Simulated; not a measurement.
Sb4+, configuration [Ar] 3d10 4s2 4p5.5 4d10 5s1 6s0.5 (fractional occupations, a model configuration). Calculated with a radial shooting solver on a logarithmic mesh with Libxc functionals: Dirac Kohn-Sham, PW91, spin-unpolarised, spherical densities, finite nucleus; open shells fill j = l - 1/2 first; Fermi nuclear charge, rms radius 4.6802 fm.

Unscreened Slater integrals over Kohn-Sham orbitals (eV). Large and small components are both included. Empty in this configuration: 5p1/2.

integral           value
F0(6s1/2,6s1/2)   6.3716
F0(6s1/2,5s1/2)   7.7673
G0(6s1/2,5s1/2)  0.50852
F0(6s1/2,4d5/2)   8.4010
G2(6s1/2,4d5/2)  0.42969
F0(6s1/2,4d3/2)   8.4086
G2(6s1/2,4d3/2)  0.42265
F0(6s1/2,5p1/2)   7.6098
G1(6s1/2,5p1/2)  0.80160
F0(5s1/2,5s1/2)   12.847
F0(5s1/2,4d5/2)   15.493
G2(5s1/2,4d5/2)   2.1770
F0(5s1/2,4d3/2)   15.521
G2(5s1/2,4d3/2)   2.1147
F0(5s1/2,5p1/2)   12.087
G1(5s1/2,5p1/2)   8.2470
F0(4d5/2,4d5/2)   24.557
F2(4d5/2,4d5/2)   12.440
F4(4d5/2,4d5/2)   8.2423
F0(4d5/2,4d3/2)   24.693
F2(4d5/2,4d3/2)   12.505
G2(4d5/2,4d3/2)   12.494
G4(4d5/2,4d3/2)   8.2793
F0(4d5/2,5p1/2)   14.099
G3(4d5/2,5p1/2)   1.4304
F0(4d3/2,4d3/2)   24.832
F2(4d3/2,4d3/2)   12.574
F0(4d3/2,5p1/2)   14.121
G1(4d3/2,5p1/2)   1.5152
F0(5p1/2,5p1/2)   11.475

Timing: the calculation behind this took 0.11 s (wall time) on one thread (processor not recorded).
